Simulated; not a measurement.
Results of a calculation; reference values are marked as such.
Db12+, 93 electrons, occupied as [Rn] 5f7. Level of theory: Dirac Kohn-Sham, LB94 model potential, spin-unpolarised, spherical densities, finite nucleus; open shells fill j = l - 1/2 first; Fermi nuclear charge, rms radius 5.96 fm (estimated from 0.836 A^(1/3) + 0.57 fm) (a radial shooting solver on a logarithmic mesh with Libxc functionals).

Normalised radial functions P(r) = r R(r) (large component), r in bohr:

```
   r/bohr * 5d3/2, o 5d5/2, + 6p3/2 (the largest magnitude, 1.48, reaches the edge; | marks zero, & curves that meet)
0.0006368                             &
0.0008425                             &
 0.001124                             &
 0.001487                             &
 0.001983                             &
 0.002645                             &
   0.0035                             &
 0.004668                             &+
 0.006176                             &+
 0.008237                             & +
   0.0109                             o*+
  0.01454                             |& +
  0.01939                             | & +
  0.02565                             |  o*+
  0.03421                             |   +o*
  0.04527                             | +     o*
  0.06038                           + |         o*
  0.08053                        +    |          &
   0.1066                       +     |     *o
   0.1421                         *o +|
    0.188               *o            |     +
   0.2508              o*             |       +
   0.3345                          o &|
   0.4426                  +          |              o  *
   0.5903                    +        |                         o*
    0.781                             |     +               &
    1.042                             |         *o       +
    1.378                             |  &              +
    1.838                             *o       +
    2.452                             & +
    3.244                             &
```

5d3/2: eigenvalue -429.31 eV, 2 radial nodes at r = 0.127, 0.338 bohr, <r> = 0.641 bohr, 90 % of the charge inside 0.922 bohr. 5d5/2: eigenvalue -408.14 eV, 2 radial nodes at r = 0.133, 0.350 bohr, <r> = 0.665 bohr, 90 % of the charge inside 0.956 bohr. 6p3/2: eigenvalue -226.52 eV, 4 radial nodes at r = 0.0526, 0.146, 0.327, 0.701 bohr, <r> = 1.22 bohr, 90 % of the charge inside 1.70 bohr.

The run behind this took 0.24 s of wall time on one thread (processor not recorded).
